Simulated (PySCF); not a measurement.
# Removal energies of Cf⁸⁰⁺ from EOM-IP-GCCSD

Reference: closed-shell Cf⁸⁰⁺, [Ar]; one electron is removed. Calculated with PySCF 2.14, two-component X2C-1e with screened spin-orbit coupling, an uncontracted even-tempered set (17 s from 12 bohr⁻², ratio 2.6; 15 p from 15 bohr⁻², ratio 2.6; 5 d from 15 bohr⁻², ratio 2.8; 3 f from 230 bohr⁻², ratio 2.8); frozen [Ne]; the 60 highest virtual spinors dropped; of the others 54 kept and the rest restored at second order. No Breit or QED terms. Binding energies in eV.

```tsv
level	Koopmans	second order	EOM-CCSD
3s1/2	13073.4	13059.3	13039.1
3p1/2	12731.5	12730.3	12730.1
3p3/2	11302.5	11304.1	11304.4
```

One-hole weights below 0.9, a sign of mixing with satellites: 3s1/2 (0.72).

For comparison, the ionisation energy of Cf⁸⁰⁺ is 11300 ± 150 eV (theoretical estimate listed by NIST; NIST Atomic Spectra Database, ionization energies).
